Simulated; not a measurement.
Isolated molecules relaxed with PBE0-D4/def2-TZVP; ΔE leaves out vibrations. CCSD(T)/CBS is the MP2 limit (def2-TZVPP, def2-QZVPP) plus CCSD(T) − MP2 in def2-TZVPP, frozen cores. This one scheme is used for every species. DFT in def2-TZVPP. For Ge, Se outer-core shells are correlated without core-valence functions, which leaves a few kJ/mol of doubt a bond. Scalar relativity is left out up to krypton. Each species was taken in one conformer, which may not be the lowest.

Reaction (ligand exchange at a Ge–O bond): `B[O][GeH3]` + `O=C[SeH]` → `O=C[Se][GeH3]` + `BO`

```csv
level,ΔE (kJ/mol)
r2SCAN,-45.2
MP2/CBS(def2),-51.5
```

Problem. What does CCSD(T)/CBS give? (Estimate.)

Solution. The program gave: -47.0 kJ/mol. The listed levels differ from it by 1.8, -4.5 kJ/mol.

Largest T1 diagnostic among the species: 0.015.

In def2-TZVPP, CCSD(T) changes the Hartree–Fock value by −11.4 kJ/mol (the triples alone add −2.2 kJ/mol) and MP2 changes it by −15.9 kJ/mol. The D4 term adds −4.6 kJ/mol with B3LYP and −2.5 kJ/mol with PBE0; it sums over pairs of atoms, weighted by their polarisabilities, and B3LYP, whose exchange is more repulsive, gets the larger term.

B3LYP here is the variant with VWN-RPA as its local correlation; programs differ in this.

CCSD(T)/CBS has its own doubt, a few kJ/mol and more with outer-core shells, so smaller differences from it don't rank the levels.

Wall-clock times of runs on species here (5 to 8 atoms): PBE0-D4/def2-TZVPP single point (4 runs), 0.65 to 3.3 s each on 2 to 4 threads; PBE0-D4/def2-TZVP relaxation (4 runs), 3.9 to 31 s each on 2 to 4 threads; CCSD(T)/def2-QZVPP single point, 37 s on 2 threads; PBE0-D4/def2-TZVP vibrational analysis (3 runs), 13 to 89 s each on 2 threads. They ran on various Arm Neoverse processors (where recorded). Some hosts were shared, and the program was a development build.
